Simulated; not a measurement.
Results of a calculation; reference values are marked as such.
Removal energies from the radium ion Ra5+, [Hg] 6p(1/2: 2, 3/2: 1), by Delta-SCF beside the eigenvalue of the level emptied. Level of theory: Dirac Kohn-Sham, BLYP, spin-unpolarised, spherical densities, finite nucleus; Fermi nuclear charge, rms radius of each element as measured or else 0.836 A^(1/3) + 0.57 fm (a radial shooting solver on a logarithmic mesh with Libxc functionals). Sub-shells are occupied by j as written (lower j first in brackets).

| removed from | final configuration | Delta-SCF (eV) | -eigenvalue (eV) |
|---|---|---|---|
| 6p3/2 | [Hg] 6p(1/2: 2, 3/2: 0) | 64.463 | 58.743 |
| 6p1/2 | [Hg] 6p(1/2: 1, 3/2: 1) | 72.131 | 65.891 |
| 6s1/2 | [Xe] 4f14 5d10 6s1 6p(1/2: 2, 3/2: 1) | 88.006 | 81.220 |
| 5d5/2 | [Xe] 4f14 5d(3/2: 4, 5/2: 5) 6s2 6p(1/2: 2, 3/2: 1) | 125.60 | 115.85 |

Time and hardware: 5 timed runs behind this took 0.13 s of wall time each, on one thread (processor not recorded).
